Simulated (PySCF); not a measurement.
PySCF job for Rh(Cp)(CO)2 (C₇H₅O₂Rh), SMILES [O+]#[C-]->[Rh+]<-[C-]#[O+].c1cc[cH-]c1 (of its parts, which are bonded in the computed structure), neutral, multiplicity 1, IEF-PCM-PBE0/def2-SVP. Coordinates come from a B3LYP-D3(BJ)/def2-SVP optimisation. The multiplicity is an assumed one; other spin states were not compared. The isomer is the one that the SMILES or the coordinates give; other isomers of the formula were not compared. The def2 effective core potentials stand for the cores of Rh; spin–orbit coupling is left out.

```python
import numpy as np
from pyscf import gto, scf, dft
from pyscf.solvent import pcm

mol = gto.M(
    atom='''
    Rh    0.11725153    0.14467801   -0.00825181
    C    -0.14401805   -2.11159117    0.22743959
    C    -0.65067816   -1.78999932   -1.06256090
    C    -1.72993491   -0.88177190   -0.86403069
    C    -1.97955167   -0.75823740    0.55565460
    C    -1.00211726   -1.51191684    1.22709379
    H     0.69409426   -2.77513554    0.43522580
    H    -0.25255055   -2.12456881   -2.01755199
    H    -2.33370866   -0.42998334   -1.64972815
    H    -2.77001450   -0.16724825    1.01374450
    H    -0.89221145   -1.61678396    2.30459832
    O     2.88801296    0.64831295    1.06443100
    C     1.83004125    0.46877199    0.65382679
    O    -0.09366050    2.95192619   -1.08250941
    C    -0.00319915    1.88496073   -0.66581145
    ''',
    basis='def2-SVP',
    ecp={'Rh': 'def2-svp'},
    charge=0,
    spin=0,
    max_memory=1600,
    verbose=3,
)
mf = dft.RKS(mol, xc='pbe0').density_fit(auxbasis='def2-universal-jkfit')
mf.grids.level = 3
mf.conv_tol = 1e-9
mf.max_cycle = 100
mf.kernel()
res = {}
for name, eps in {'water': 78.355, 'chloroform': 4.7113, 'n-hexane': 1.8819}.items():
    s = mf.PCM()
    s.with_solvent.method, s.with_solvent.eps, s.with_solvent.lebedev_order = 'IEF-PCM', eps, 17
    s.kernel(mf.make_rdm1())
    res[name] = (s.e_tot, eps, s.dip_moment(), s.mo_energy, s.converged)
    print(f'{name}: electrostatic solvation free energy {(s.e_tot - mf.e_tot) * 627.509474:.3f} kcal/mol')
```

Program output:

```
converged SCF energy = -530.013225281936

WARN: PCM is an experimental feature. It is still in testing.
Features and APIs may be changed in the future.

converged SCF energy = -530.01956543446
Dipole moment(X, Y, Z, Debye): -2.14807, -2.69863,  0.10382
water: electrostatic solvation free energy -3.979 kcal/mol

WARN: PCM is an experimental feature. It is still in testing.
Features and APIs may be changed in the future.

converged SCF energy = -530.01768491564
Dipole moment(X, Y, Z, Debye): -1.97488, -2.48583,  0.09120
chloroform: electrostatic solvation free energy -2.798 kcal/mol

WARN: PCM is an experimental feature. It is still in testing.
Features and APIs may be changed in the future.

converged SCF energy = -530.015463566841
Dipole moment(X, Y, Z, Debye): -1.76545, -2.22425,  0.07968
n-hexane: electrostatic solvation free energy -1.405 kcal/mol
```

The calculation finished and met its thresholds.

Cost: roughly 5 core-minutes.
